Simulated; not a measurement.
Md4+, configuration [Rn] 5f11. Calculated with a radial shooting solver on a logarithmic mesh with Libxc functionals: scalar-relativistic Kohn-Sham, PBEsol, spin-polarised, spherical densities, finite nucleus; open shells are filled with parallel spins first (spin-orbit coupling, left out, can overturn this in heavy ions); Fermi nuclear charge, rms radius 5.89 fm (estimated from 0.836 A^(1/3) + 0.57 fm).

Normalised radial functions P(r) = r R(r), r in bohr:

```
   r/bohr * 5f up (the largest magnitude, 1.09, reaches the edge; | marks zero)
0.0005753                             *
0.0007673                             *
 0.001032                             *
 0.001376                             *
 0.001835                             *
 0.002467                             *
 0.003291                             *
 0.004389                             *
 0.005901                             *
 0.007871                             *
   0.0105                             *
  0.01411                             *
  0.01882                             *
  0.02511                             *
  0.03376                             *
  0.04502                             |*
  0.06005                             | *
  0.08073                             |   *
   0.1077                             |       *
   0.1436                             |           *
   0.1931                             |             *
   0.2575                             |           *
   0.3435                             | *
   0.4581                 *           |
   0.6159     *                       |
   0.8215  *                          |
    1.096      *                      |
    1.473              *              |
    1.965                      *      |
    2.621                          *  |
    3.523                            *|
    4.699                             *
```

5f up: eigenvalue -53.701 eV, 1 radial node at r = 0.362 bohr, <r> = 0.994 bohr, 90 % of the charge inside 1.55 bohr.

Cost: the calculation behind this needed 0.36 s of wall time on one thread (processor not recorded).
